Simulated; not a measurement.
Reaction (redistribution): `CB[Te][AlH2]` + `BC1(C)CC1` → `CB[Te]C` + `B[C]1([AlH2])CC1`

Gas-phase electronic energies from the program, PBE0-D4/def2-TZVP geometries. CCSD(T)/CBS adds triple-zeta CCSD(T) − MP2 to the extrapolated MP2 energy (def2 sets, frozen cores). Functionals use def2-TZVPP. Elements past krypton have def2 core potentials. For Te outer-core shells are correlated without core-valence functions, which leaves a few kJ/mol of doubt a bond. One conformer a species, not always the lowest.

| level | ΔE (eV) |
| --- | --- |
| PBE0 | 1.13 |
| MP2/CBS(def2) | 1.06 |

(1) What does CCSD(T)/CBS give? (Best estimate.)

Largest T1 diagnostic among the species: 0.013.

Answers

(1) Computed: +1.04 eV. The listed levels differ from it by 0.09, 0.02 eV.

In def2-TZVPP, CCSD(T) changes the Hartree–Fock value by −0.20 eV (the triples alone add −0.03 eV) and MP2 changes it by −0.18 eV. From PBE to PBE0 (25 % exact exchange), in def2-TZVPP and without D4, ΔE moves by +0.08 eV.

CCSD(T)/CBS has its own doubt, a few kJ/mol and more with outer-core shells, so smaller differences from it don't rank the levels.

Wall-clock times of runs on species here (10 to 14 atoms): PBE0-D4/def2-TZVPP single point (4 runs), 2.7 to 3.3 s each; CCSD(T)/def2-TZVPP single point (4 runs), 2.4 to 3.4 min each. They ran on 4 threads of Arm Neoverse V1 (where recorded). Some hosts were shared, and the program was a development build.
